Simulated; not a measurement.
Bh, configuration [Rn] 5f14 6d5 7s2. Calculated with a radial shooting solver on a logarithmic mesh with Libxc functionals: scalar-relativistic Kohn-Sham, LDA (Slater exchange, Perdew-Wang correlation), spin-polarised, spherical densities, finite nucleus; open shells are filled with parallel spins first (spin-orbit coupling, left out, can overturn this in heavy ions); Fermi nuclear charge, rms radius 5.97 fm (estimated from 0.836 A^(1/3) + 0.57 fm).

Unscreened Slater integrals over Kohn-Sham orbitals (cm^-1). They are taken over the spin-up orbitals.

integral,value
"F0(6d,6d)",91900
"F2(6d,6d)",47387
"F4(6d,6d)",31107
"F0(6d,7s)",77673
"G2(6d,7s)",29930
"F0(6d,5f)",117880
"F2(6d,5f)",32461
"F4(6d,5f)",15807
"G1(6d,5f)",12502
"G3(6d,5f)",10460
"G5(6d,5f)",8205.8
"F0(6d,6p)",109970
"F2(6d,6p)",50495
"G1(6d,6p)",54470
"G3(6d,6p)",33989
"F0(7s,7s)",70088
"F0(7s,5f)",89870
"G3(7s,5f)",3781.5
"F0(7s,6p)",86054
"G1(7s,6p)",9357.3
"F0(5f,5f)",238440
"F2(5f,5f)",120190
"F4(5f,5f)",79485
"F6(5f,5f)",58794
"F0(5f,6p)",172710
"F2(5f,6p)",70817
"G2(5f,6p)",38006
"G4(5f,6p)",29362
"F0(6p,6p)",147870
"F2(6p,6p)",80855

Derived for the open shells (J is the average intra-shell exchange parameter used in DFT+U). 6d: Racah B = F2/49 - 5 F4/441 = 614.4 cm^-1, C = 35 F4/441 = 2469 cm^-1, C/B = 4.02, F4/F2 = 0.656, J = (F2 + F4)/14 = 5607 cm^-1.

Run time: the run behind this took 0.46 s (wall time) on one thread (processor not recorded).
